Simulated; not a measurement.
Reactions of `F[CH2][GaH][SnH3]`.

Gas-phase electronic energies from the program, PBE0-D4/def2-TZVP geometries. CCSD(T)/CBS is the MP2 limit (def2-TZVPP, def2-QZVPP) plus CCSD(T) − MP2 in def2-TZVPP, frozen cores. def2 core potentials past Kr. For Ga, Sn outer-core shells are correlated without core-valence functions, which leaves a few kJ/mol of doubt a bond. Scalar relativity is left out up to krypton. Each species was taken in one conformer, which may not be the lowest.

Task: Order these by ΔE at CCSD(T)/CBS, lowest first. (An estimate is asked.)
A. `F[CH2][GaH][SnH3]` + `[CH3][GaH][NH2]` → `[CH3][GaH][NH]CF` + `[GaH2][SnH3]`
B. `F[CH2][GaH][SnH3]` + `CC1=CO1` → `[SnH3][C]1=CO1` + `[CH3][GaH][CH2]F`
C. `F[CH2][GaH][SnH3]` + `C[SiH2]F` → `[GaH2][SnH3]` + `C[SiH](F)CF`
D. `F[CH2][GaH][SnH3]` + `COC` → `C[O][SnH3]` + `[CH3][GaH][CH2]F`
E. `F[CH2][GaH][SnH3]` + `CN[Si](F)(F)F` → `C[NH][GaH][CH2]F` + `F[Si](F)(F)[SnH3]`
F. `F[CH2][GaH][SnH3]` + `NCF` → `F[CH2][GaH][F]` + `N[CH2][SnH3]`
G. `F[CH2][GaH][SnH3]` + `FCN[SiH2]Cl` → `F[CH2][GaH][SiH2]Cl` + `FC[NH][SnH3]`
H. `F[CH2][GaH][SnH3]` + `CC[SiH2]N` → `CC[SiH2][SnH3]` + `[NH2][GaH][CH2]F`

Result: F (-0.56 eV), D (-0.34 eV), C (-0.04 eV), A (+0.11 eV), H (+0.21 eV), B (+0.32 eV), E (+0.67 eV), G (+1.10 eV).

Largest T1 diagnostic: 0.029, for `CC1=CO1`, so its coupled-cluster energy is less sure.

Wall-clock times of runs on species here (7 to 14 atoms): PBE0-D4/def2-TZVPP single point (23 runs), 1.1 to 7 s each on 2 to 4 threads, plus one NVIDIA H100 GPU for one of the runs; PBE0-D4/def2-TZVP vibrational analysis (17 runs), 32 s to 5.5 min each on 2 to 4 threads. They ran on various AMD EPYC, Arm Neoverse and Intel Xeon processors (where recorded). Some hosts and some GPUs were shared, so the times are rough. The program was a development build.
